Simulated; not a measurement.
Reactions of `[GeH3][Al]1[CH2][SiH2]1`.

Computed with an electronic-structure code on PBE0-D4/def2-TZVP structures; ΔE is electronic, products minus reactants. CBS: MP2 limit from def2 TZ/QZ plus the TZ coupled-cluster correction, frozen cores. For Ge outer-core shells are correlated without core-valence functions, which leaves a few kJ/mol of doubt a bond. Scalar relativity is left out up to krypton. One conformer a species, not always the lowest.

(1) Order these by ΔE at CCSD(T)/CBS, lowest first. (An estimate is asked.)
A. `[GeH3][Al]1[CH2][SiH2]1` + `[SiH3][SiH2]S` → `[CH2]1[AlH][SiH2]1` + `[SiH3][SiH2][S][GeH3]`
B. `[GeH3][Al]1[CH2][SiH2]1` + `BC(=C)O` → `BC(=C)[O][GeH3]` + `[CH2]1[AlH][SiH2]1`
C. `[GeH3][Al]1[CH2][SiH2]1` + `BCCl` → `[Cl][Al]1[CH2][SiH2]1` + `B[CH2][GeH3]`
D. `[GeH3][Al]1[CH2][SiH2]1` + `FCS` → `[SH][Al]1[CH2][SiH2]1` + `F[CH2][GeH3]`
E. `[GeH3][Al]1[CH2][SiH2]1` + `OC(F)(F)F` → `FC(F)(F)[O][GeH3]` + `[CH2]1[AlH][SiH2]1`
F. `[GeH3][Al]1[CH2][SiH2]1` + `[NH2][GeH3]` → `[GeH3][NH][GeH3]` + `[CH2]1[AlH][SiH2]1`

Largest T1 diagnostic: 0.013, for `[GeH3][Al]1[CH2][SiH2]1`.

Answers

(1) C (-200.2 kJ/mol), D (-90.8 kJ/mol), A (-11.4 kJ/mol), E (+8.7 kJ/mol), B (+23.5 kJ/mol), F (+33.3 kJ/mol).

Wall-clock times of runs on species here (6 to 12 atoms): PBE0-D4/def2-TZVP relaxation (16 runs), 9 to 92 s each; PBE0-D4/def2-TZVP vibrational analysis (13 runs), 38 s to 6.5 min each. They ran on 2 to 4 threads of various AMD EPYC, Arm Neoverse and Intel Xeon processors (where recorded). Some hosts were shared, and the program was a development build.
